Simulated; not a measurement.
Species: I II. Configuration: [Kr] 4d9.5 5s2 5p4.5 (fractional occupations, a model configuration). All-electron calculation, Dirac Kohn-Sham, HCTH/407, spin-unpolarised, spherical densities, finite nucleus; open shells fill j = l - 1/2 first; Fermi nuclear charge, rms radius 4.75 fm. Program: a radial shooting solver on a logarithmic mesh with Libxc functionals.

Normalised radial functions P(r) = r R(r) (large component), r in bohr:

r	4d5/2	5p3/2	6s1/2
0.0009448	0.0000	0.0003	0.0087
0.0011	0.0000	0.0003	0.0100
0.00128	0.0000	0.0005	0.0113
0.001503	0.0000	0.0006	0.0130
0.001749	0.0000	0.0008	0.0147
0.002036	0.0000	0.0011	0.0166
0.002371	0.0000	0.0015	0.0188
0.002782	0.0000	0.0020	0.0213
0.003239	0.0001	0.0027	0.0238
0.00377	0.0001	0.0036	0.0265
0.004389	0.0002	0.0047	0.0294
0.00511	0.0003	0.0063	0.0324
0.005997	0.0004	0.0084	0.0355
0.006981	0.0006	0.0110	0.0384
0.008127	0.0010	0.0144	0.0410
0.009461	0.0015	0.0187	0.0432
0.0111	0.0024	0.0245	0.0447
0.01293	0.0036	0.0314	0.0451
0.01505	0.0054	0.0399	0.0440
0.01752	0.0082	0.0503	0.0411
0.02039	0.0123	0.0627	0.0361
0.02393	0.0186	0.0778	0.0280
0.02786	0.0274	0.0939	0.0174
0.03243	0.0398	0.1111	0.0041
0.03776	0.0574	0.1284	-0.0115
0.04431	0.0829	0.1448	-0.0296
0.05158	0.1158	0.1562	-0.0467
0.06005	0.1588	0.1604	-0.0614
0.06991	0.2132	0.1538	-0.0711
0.08138	0.2793	0.1331	-0.0727
0.09551	0.3600	0.0932	-0.0628
0.1112	0.4427	0.0379	-0.0412
0.1294	0.5233	-0.0313	-0.0086
0.1507	0.5898	-0.1068	0.0310
0.1768	0.6275	-0.1796	0.0720
0.2059	0.6141	-0.2260	0.1001
0.2397	0.5362	-0.2341	0.1076
0.279	0.3836	-0.1925	0.0875
0.3248	0.1570	-0.0994	0.0396
0.3811	-0.1443	0.0406	-0.0316
0.4437	-0.4576	0.1859	-0.1009
0.5166	-0.7546	0.3063	-0.1500
0.6014	-0.9902	0.3651	-0.1594
0.7057	-1.1312	0.3321	-0.1158
0.8215	-1.1464	0.2060	-0.0292
0.9564	-1.0551	0.0073	0.0809
1.113	-0.8875	-0.2263	0.1852
1.296	-0.6840	-0.4511	0.2544
1.521	-0.4731	-0.6362	0.2660
1.771	-0.3035	-0.7358	0.2093
2.061	-0.1761	-0.7507	0.0920
2.4	-0.0913	-0.6882	-0.0663
2.816	-0.0397	-0.5622	-0.2449
3.279	-0.0154	-0.4195	-0.3949
3.817	-0.0051	-0.2878	-0.5044
4.443	-0.0014	-0.1797	-0.5483
5.173	-0.0003	-0.0978	-0.5050
6.07	0.0000	-0.0432	-0.3932
7.067	0.0000	-0.0167	-0.2731
8.227	0.0000	-0.0054	-0.1690
9.578	0.0000	-0.0014	-0.0924
11.24	0.0000	-0.0003	-0.0420
13.08	0.0000	0.0000	-0.0167
15.23	0.0000	0.0000	-0.0055

4d5/2: eigenvalue -63.433 eV, 1 radial node at r = 0.354 bohr, <r> = 0.912 bohr, 90 % of the charge inside 1.39 bohr. 5p3/2: eigenvalue -15.796 eV, 3 radial nodes at r = 0.121, 0.365, 0.961 bohr, <r> = 2.30 bohr, 90 % of the charge inside 3.40 bohr. 6s1/2 (empty): eigenvalue -5.460 eV, 5 radial nodes at r = 0.0338, 0.134, 0.356, 0.857, 2.26 bohr, <r> = 4.86 bohr, 90 % of the charge inside 6.91 bohr.

The calculation behind this took 0.13 s (wall time) on one thread (processor not recorded).
